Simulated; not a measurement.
A set of 12 reactions (ligand exchange), with CCSD(T)/CBS values in kJ/mol:

```tsv
reaction	ΔE
`C/C(Cl)=N\[SiH3]` + `NC([SiH3])S` → `NC([SiH3])S[SiH3]` + `CC(=N)Cl`	-28.2
`CC[SiH2][AlH2]` + `BN` → `B[NH][AlH2]` + `CC[SiH3]`	-84.5
`CC[SiH2][AlH2]` + `N=C(N)O` → `N=C(O)[NH][AlH2]` + `CC[SiH3]`	-113.6
`C[NH][GaH][CH3]` + `CCNC` → `CC[N](C)[GaH][CH3]` + CH₃NH₂	0.2
`[BH2][GeH2][C](C)=N` + `CN[SiH2]F` → `BN(C)[SiH2]F` + `C[C](=N)[GeH3]`	-145.7
`O/C(F)=N/[SiH3]` + `[OH][Sn][Cl]` → `[SiH3][O][Sn][Cl]` + `N=C(O)F`	-63.4
`O[SiH](F)F` + H₂S → `O[SiH](F)S` + H–F	95.0
`[SiH3]SS` + `[OH][In]([Cl])[Cl]` → `[SiH3][O][In]([Cl])[Cl]` + `SS`	-43.0
`[GeH3][SiH2][SiH2][SiH2][GeH3]` + `CN[SiH3]` → `C[N]([SiH3])[GeH3]` + `[SiH3][SiH2][SiH2][GeH3]`	16.9
`C[O][AlH][SiH2]S` + CH₃OH → `C[O][AlH][O]C` + `[SiH3]S`	-127.1
`B[Si](Cl)(Cl)Cl` + `O[SiH3]` → `[SiH3]O[Si](Cl)(Cl)Cl` + BH₃	-139.0
`NC(F)[SiH2]Cl` + `O[SiH2]O` → `O[SiH2]O[SiH2]Cl` + `NCF`	-144.9
```

Isolated molecules relaxed with PBE0-D4/def2-TZVP; ΔE leaves out vibrations. CCSD(T)/CBS is the MP2 limit (def2-TZVPP, def2-QZVPP) plus CCSD(T) − MP2 in def2-TZVPP, frozen cores. This one scheme is used for every species. Double bonds are as drawn, so ΔE can hold a change between cis and trans. DFT in def2-TZVPP. B3LYP here is the variant with VWN-RPA as its local correlation; programs differ in this. def2 core potentials past Kr. For Ga, Ge, In, Sn outer-core shells are correlated without core-valence functions, which leaves a few kJ/mol of doubt a bond. Scalar relativity is left out up to krypton. One conformer a species, not always the lowest.

Q: Give the mean, mean absolute and largest difference (level minus CCSD(T)/CBS, kJ/mol) for: PBE-D4, r2SCAN-D4, PBE0-D4, B3LYP-D4, ωB97M-V, r2SCAN, B3LYP, MP2/def2-TZVPP, SCS-MP2/def2-TZVPP, CCSD/def2-TZVPP, HF/def2-QZVPP, SCS-MP2/def2-QZVPP, MP2/CBS(def2), CCSD/CBS(def2). (Estimate.)

A: The calculation gave: 
```csv
level,mean,mean absolute,largest
PBE-D4,11.4,15.2,26.3
r2SCAN-D4,3.3,4.1,7.2
PBE0-D4,7.7,10.3,16.8
B3LYP-D4,0.7,1.8,-3.8
ωB97M-V,-0.2,3.0,-5.6
r2SCAN,3.7,4.4,7.5
B3LYP,3.0,4.3,10.2
MP2/def2-TZVPP,-4.4,5.0,-10.4
SCS-MP2/def2-TZVPP,-5.2,7.2,-13.7
CCSD/def2-TZVPP,-1.4,3.7,8.4
HF/def2-QZVPP,-7.6,17.1,28.4
SCS-MP2/def2-QZVPP,-5.0,6.8,-13.1
MP2/CBS(def2),-3.6,4.5,-9.4
CCSD/CBS(def2),-0.6,2.5,-4.2
```

The largest T1 diagnostic in the set is 0.017, for `[OH][Sn][Cl]` (customary mark 0.02).

CCSD(T)/CBS is a level of theory with its own doubt, and the functionals carry their triple-zeta basis error, so these figures describe this set and don't rank the functionals.

Wall times of runs on species here (2 to 18 atoms): PBE-D4/def2-TZVPP single point (46 runs), 0.2 to 18 s each on 2 to 8 threads, plus one NVIDIA H100 GPU for 5 of the runs; r2SCAN-D4/def2-TZVPP single point (46 runs), 0.45 to 14 s each on 2 to 8 threads, plus one NVIDIA H100 GPU for 5 of the runs; MP2/def2-QZVPP single point (39 runs), 3.2 to 84 s each on 2 to 8 threads, plus one NVIDIA H100 GPU for 5 of the runs; PBE0-D4/def2-TZVP vibrational analysis (35 runs), 1.2 s to 9.5 min each on 2 to 8 threads. They ran on various AMD EPYC, Arm Neoverse and Intel Xeon processors (where recorded). Some hosts and some GPUs were shared with other jobs. The program was a development build.
